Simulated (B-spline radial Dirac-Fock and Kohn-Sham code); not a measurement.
# Subshell cross sections of Rn⁴⁺, photon energy Ag Lα (2984.4 eV)

System: the Rn⁴⁺ ion, [Xe] 4f14 5d10 6s2 6p2.

The run's input, task.json:

```json
{"items": [{
  "Z": 86,
  "q": 4,
  "cfg": [[1, 0, 2], [2, 0, 2], [2, 1, 6], [3, 0, 2], [3, 1, 6], [3, 2, 10], [4, 0, 2], [4, 1, 6], [4, 2, 10], [4, 3, 14], [5, 0, 2], [5, 1, 6], [5, 2, 10], [6, 0, 2], [6, 1, 2]],
  "A": 222,
  "rrms": 5.6915,
  "do": ["binding", "quiet", "photo"],
  "hv": [21.22, 31.6, 39.1, 166.0, 236.0, 2984.4, 4390.0, 5414.7, 6010.0, 8690.0, 15000, 22162.9, 40000, 59318.2, 88600.0, 150000]
}]}
```

Run with: `python xray_run.py task.json out`

These are calculated numbers from a radial B-spline solver; the model is Dirac-Hartree-Slater photoionisation with all multipoles and Dirac-Fock thresholds. The asymmetry parameter β is from the dipole term alone. Kinetic energies are from the vacuum level. Open shells are spread statistically over j, without multiplet splitting.

The last column is dσ/dΩ = σ/(4π) · [1 − (β/2) P₂(cos θ)] at θ = 0° from the beam of unpolarised light.

```
subshell  electrons  binding (eV)  kinetic (eV)  σ (kb)     β  dσ/dΩ (kb/sr)
   3d5/2          6        2939.6         44.75     362  0.42           22.7
      4s          2        1151.3        1833.1    11.0  1.82         0.0786
   4p1/2          2        1007.6        1976.8    13.6  1.61          0.210
   4p3/2          4         850.2        2134.2    33.2  1.59          0.545
   4d3/2          4         617.8        2366.6    38.5  1.32           1.04
   4d5/2          6         588.5        2395.9    53.7  1.35           1.39
   4f5/2          6         282.7        2701.7    21.1  1.06          0.784
   4f7/2          8         275.9        2708.5    26.4  1.05           1.00
      5s          2         268.0        2716.4    2.88  1.84         0.0182
   5p1/2          2         213.9        2770.5    3.19  1.70         0.0376
   5p3/2          4         181.2        2803.2    7.18  1.67         0.0930
   5d3/2          4         100.5        2883.9    5.94  1.40          0.141
   5d5/2          6         96.08        2888.3    8.16  1.40          0.195
      6s          2         66.24        2918.2   0.575  1.85        0.00354
   6p1/2       0.67         53.03        2931.4   0.188  1.72        0.00211
   6p3/2       1.33         47.72        2936.7   0.421  1.69        0.00523
```

Branching ratios of the spin-orbit partners (statistical value in brackets): 4p 2.45 (2.00), 4d 1.40 (1.50), 4f 1.25 (1.33), 5p 2.25 (2.00), 5d 1.38 (1.50), 6p 2.25 (2.00).
